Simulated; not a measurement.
`FCOB[SiH3]` + CH₃NH₂ → `CNB[SiH3]` + `OCF`  (ligand exchange at a B–O bond)

Gas-phase electronic energies from the program, PBE0-D4/def2-TZVP geometries. CCSD(T)/CBS is the MP2 limit (def2-TZVPP, def2-QZVPP) plus CCSD(T) − MP2 in def2-TZVPP, frozen cores. Functionals use def2-TZVPP. HSE06 is defined as in plane-wave codes. Each species was taken in one conformer, which may not be the lowest.

CCSD(T)/CBS gives -34.5 kJ/mol.

(1) Another level gave -34.3 kJ/mol. Which?
A. CCSD(T)/def2-TZVPP
B. HF/def2-TZVPP
C. HSE06/def2-TZVPP
D. LDA (SPW92)/def2-TZVPP

Largest T1 diagnostic among the species: 0.014.

Results:

(1) A. CCSD(T)/def2-TZVPP -34.3, HSE06 -40.3, HF/def2-TZVPP -23.5, LDA (SPW92) -46.3 kJ/mol.

From BLYP to BHLYP (50 % exact exchange), in def2-TZVPP and without D4, ΔE moves by +5.3 kJ/mol. Leaving LDA and LC-ωPBE aside and taking each functional with its dispersion term where it has one, the values, not all of them listed here, spread over 10.4 kJ/mol, from PBE-D4 to BHLYP-D4. LDA lies −4.0 kJ/mol from PBE without D4. In def2-TZVPP, CCSD(T) changes the Hartree–Fock value by −10.7 kJ/mol (the triples alone add −1.5 kJ/mol) and MP2 changes it by −13.6 kJ/mol.

CCSD(T)/CBS has its own doubt, a few kJ/mol and more with outer-core shells, so smaller differences from it don't rank the levels.

Wall times of runs on species here (6 to 12 atoms): PBE0-D4/def2-TZVPP single point (4 runs), 0.9 to 4.3 s each; PBE0-D4/def2-TZVP vibrational analysis (4 runs), 24 s to 3.5 min each. They ran on 2 to 4 threads of Arm Neoverse V1 or virtual AMD Turin (where recorded). Some hosts were shared, so the times are rough. The program was a development build.
